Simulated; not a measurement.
Results of a calculation; reference values are marked as such.
The nobelium ion No2+, [Rn] 5f14. Code: a radial shooting solver on a logarithmic mesh with Libxc functionals. Model: non-relativistic Kohn-Sham, PBE, spin-polarised, spherical densities, point nucleus. Every spin shell is full or empty, so the densities are truly spherical. Functionals are evaluated on that one density, not self-consistently. Rank these exchange functionals by their error against the exact value of the orbitals, and give that value: LDA, B88, PBEsol, PW91, WC, G96, EV93, MS2.

Answer. Exact: -511.509 hartree. From best to worst, with 100 (|E| - |E exact|)/|E exact| (equal figures are ties): PW91 +0.07, B88 +0.09, G96 +0.51, WC -0.52, EV93 -0.53, MS2 -0.65, PBEsol -1.59, LDA -3.36.

Timing: the run behind this took 0.49 s of wall time on one thread (processor not recorded).
